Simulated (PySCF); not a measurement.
[Ti(CH3)4]-: Ti(III) (d1), charge -1. The structure is a PBE0-D3(BJ)/def2-SVP geometry optimised for multiplicity 2; coordination tetrahedral, point group D2d, metal–donor distances 2.19 Å.

Method (PySCF 2.14, density fitting): CASSCF(1,5) with orbitals averaged over all microstates of the shell, strongly contracted NEVPT2 on the averaged canonical orbitals; basis x2c-TZVPall on the metal, x2c-SVPall elsewhere; spin-free X2C; IEF-PCM dichloromethane; spin-orbit coupling by state interaction with the mean-field operator over all roots.

CASSCF energies above the lowest CASSCF root:

| state | CASSCF / cm⁻¹ |
| --- | --- |
| 2A1 (from 2E) | 0 |
| 2B1 (from 2E) | 1225 |
| 2E (from 2T2) | 7013 |
| 2B2 (from 2T2) | 10513 |

How does dynamic correlation (SC-NEVPT2) move these states?


```tsv
state	NEVPT2 / cm⁻¹	shift / cm⁻¹
2A1 (from 2E)	0	0
2B1 (from 2E)	1159	-67
2E (from 2T2)	6963	-50
2B2 (from 2T2)	10369	-144
```

In the ligand-field fit 10Dq goes from 7567 to 7519 cm⁻¹. The symmetry is lower than cubic, so 10Dq is the difference of the means of the two sets.

NEVPT2 on the d shell alone tends to put d–d bands too high for such charged or covalently bound ions.

Timing: the PySCF run behind this (17 atoms in its input) took 7.1 s of wall time on one thread of AMD EPYC 9R45, with a peak memory of 0.58 GiB. The host was shared with other jobs.
